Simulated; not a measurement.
The numbers below are computed, except where a source is named.
At37+, configuration [Kr] 4d10 4f2 (the NIST ground configuration).

Level of theory: Dirac Kohn-Sham, PBE, spin-unpolarised, spherical densities, finite nucleus; open shells fill j = l - 1/2 first; Fermi nuclear charge, rms radius 5.5391 fm (a radial shooting solver on a logarithmic mesh with Libxc functionals).

Energy parts (eV):
part                       energy
total                  -602609.75
kinetic                 714111.57
electron-nucleus      -1459742.48
Hartree                 152681.24
exchange-correlation     -9660.08

Orbitals (lengths in bohr, moments of r in powers of bohr; <r^-3> diverges for s and p1/2):
orbital  occ.  eigenvalue (eV)  <r^-3>      <r^2>  <1/r>       <r^4>
1s1/2       2        -97154.34       -  0.0003254  107.1   2.957e-07
2s1/2       2        -18814.95       -   0.004857  26.67  0.00004172
2p1/2       2        -18158.42       -   0.003396  26.63  0.00002436
2p3/2       4        -15559.54   26560   0.004573  20.80  0.00004104
3s1/2       2        -5703.204       -    0.03112  9.816    0.001462
3p1/2       2        -5406.714       -    0.02815  9.724    0.001254
3p3/2       4        -4814.392    6454    0.03420  8.203    0.001820
3d3/2       4        -4331.916    1134    0.02592  8.088    0.001172
3d5/2       6        -4207.362   911.2    0.02754  7.759    0.001307
4s1/2       2        -2339.837       -     0.1335  4.452     0.02505
4p1/2       2        -2208.847       -     0.1323  4.365     0.02505
4p3/2       4        -2035.895    1930     0.1539  3.851     0.03364
4d3/2       4        -1825.286   328.2     0.1483  3.714     0.03259
4d5/2       6        -1790.255   260.2     0.1545  3.603     0.03525
4f5/2       2        -1531.307   67.32     0.1325  3.401     0.02809
4f7/2       0        -1521.376   64.08     0.1349  3.361     0.02903
5s1/2       0        -1249.298       -     0.4287  2.394      0.2465
5p1/2       0        -1189.355       -     0.4398  2.339      0.2615
5p3/2       0        -1123.390   752.7     0.4926  2.138      0.3268

The highest occupied level is 4f5/2 at -1531.3 eV. The density falls to 0.001 e/bohr^3 at r = 1.04 bohr. For comparison, the ionisation energy in NIST's Atomic Spectra Database is 1590 eV (theoretical). In exact Kohn-Sham theory the highest level is minus the ionisation energy, but local and semilocal functionals leave it too shallow, through self-interaction and a potential that decays too fast; potentials with the right tail come closer. The electron density at the nucleus is 3.501e+06 e/bohr^3.

Beside tabulated values, note that spin-unpolarised runs miss the spin-polarisation part of the exchange energy of open shells.

Time and hardware: the run behind this took 0.1 s of wall time on one thread (processor not recorded).
